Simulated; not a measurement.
Task: The lawrencium ion Lr3+, configuration [Hg] 5f14 6p4 6f2 (not the ground configuration). All-electron calculation, scalar-relativistic Kohn-Sham, SOGGA, spin-unpolarised, spherical densities, finite nucleus; Fermi nuclear charge, rms radius 5.95 fm (estimated from 0.836 A^(1/3) + 0.57 fm). Program: a radial shooting solver on a logarithmic mesh with Libxc functionals. Some entries of the table are withheld. Estimate them.

| orbital | occ. | eigenvalue (hartree) | <r> (bohr) | <r^2> (bohr^2) |
|---|---|---|---|---|
| 1s | 2 | -5649.944 | 0.01143 | 0.0001870 |
| 2s | 2 | -1106.771 | 0.04792 | 0.002749 |
| 2p | 6 | -877.1730 | 0.04634 | 0.002641 |
| 3s | 2 | -290.2528 | 0.1241 | 0.01769 |
| 3p | 6 | -228.0874 | 0.1312 | 0.02000 |
| 3d | 10 | -183.3376 | 0.1202 | 0.01686 |
| 4s | 2 | -79.69559 | 0.2659 | 0.07979 |
| 4p | 6 | -59.49085 | 0.2918 | 0.09661 |
| 4d | 10 | -42.43735 | 0.3013 | 0.1043 |
| 4f | 14 | -25.52158 | 0.2897 | 0.09724 |
| 5s | 2 | -19.81112 | 0.5353 | 0.3204 |
| 5p | 6 | -13.26663 | (1) | 0.4184 |
| 5d | 10 | -7.34266 | 0.7020 | 0.5594 |
| 6s | 2 | -4.10781 | 1.156 | 1.490 |
| 6p | 4 | -2.53378 | 1.431 | 2.289 |
| 5f | 14 | -1.94884 | 0.9549 | 1.086 |
| 6d | 0 | (2) | 2.003 | 4.543 |
| 7s | 0 | -1.18572 | 2.623 | 7.645 |
| 7p | 0 | -0.83939 | 3.327 | 12.25 |
| 6f | 2 | -0.48028 | 3.950 | 17.47 |
| 7f | 0 | -0.25766 | 7.416 | 62.25 |

Result: 
(1) 5p <r> (bohr): 0.6105
(2) 6d eigenvalue (hartree): -1.22288

Time and hardware: the run behind this took 0.2 s of wall time on one thread (processor not recorded).
